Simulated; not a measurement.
Reactions of ClH2InO (`[OH][InH][Cl]`).

Gas-phase electronic energies from the program, PBE0-D4/def2-TZVP geometries. CCSD(T)/CBS adds triple-zeta CCSD(T) − MP2 to the extrapolated MP2 energy (def2 sets, frozen cores). This one scheme is used for every species. Functionals use def2-TZVPP. B3LYP here is the variant with VWN-RPA as its local correlation; programs differ in this. Open shells (•) are unrestricted, without spin–orbit coupling. def2 core potentials past Kr. For Br, Ga, I, In, Mg, Sn outer-core shells are correlated without core-valence functions, which leaves a few kJ/mol of doubt a bond. Scalar relativity is left out up to krypton. One conformer a species, not always the lowest.

| reaction | CCSD(T)/CBS(def2) (kJ/mol) |
| --- | --- |
| `[OH][InH][Cl]` + `[CH3][SnH2][SiH3]` → `[CH3][SnH2][SiH2][InH][Cl]` + H₂O | ? |
| `[OH][InH][Cl]` + `[CH3]`• → `[O][InH][Cl]`• + CH₄ | ? |
| `[OH][InH][Cl]` + `C[N](C)[Ga]([OH])[SH]` → `C[N](C)[In]([OH])[Cl]` + `[OH][GaH][SH]` | 32 |
| `[OH][InH][Cl]` + `[CH3][Mg][Br]` → `[OH][In]([Cl])[Br]` + `[CH3][MgH]` | 102 |
| `[OH][InH][Cl]` + `CCN` → `C[CH2][In]([OH])[Cl]` + NH₃ | ? |
| `[OH][InH][Cl]` + `[OH]`• → `[O][InH][Cl]`• + H₂O | -1 |
| `[OH][InH][Cl]` + `C=C[Si](N)(O)O` → `C=[CH][InH][Cl]` + `N[Si](O)(O)O` | -71 |
| `[OH][InH][Cl]` + `ClBCl` → `[OH][InH][B](Cl)Cl` + HCl | 131 |
| `[OH][InH][Cl]` + HI → `[Cl][InH][I]` + H₂O | -115 |
| `[OH][InH][Cl]` + `[SiH3]`• → `[O][InH][Cl]`• + SiH₄ | 122 |

(1) Fill in the missing values. (Best estimate.)

Largest T1 diagnostic: 0.017, for `[O][InH][Cl]`•.

Results:

(1) Computed: `[OH][InH][Cl]` + `[CH3][SnH2][SiH3]` → `[CH3][SnH2][SiH2][InH][Cl]` + H₂O: -21.3 kJ/mol; `[OH][InH][Cl]` + `[CH3]`• → `[O][InH][Cl]`• + CH₄: +56.6 kJ/mol; `[OH][InH][Cl]` + `CCN` → `C[CH2][In]([OH])[Cl]` + NH₃: -55.3 kJ/mol.

Wall-clock times of runs on species here (2 to 14 atoms): PBE0-D4/def2-TZVPP single point (27 runs), 0.2 to 9.5 s each on 2 to 4 threads, plus one NVIDIA H100 GPU for 4 of the runs; PBE0-D4/def2-TZVP vibrational analysis (23 runs), 0.8 s to 3.3 min each on 2 to 4 threads, plus one NVIDIA H100 GPU for one of the runs. They ran on various AMD EPYC, Arm Neoverse and Intel Xeon processors (where recorded). Some hosts and some GPUs were shared with other jobs. The program was a development build.
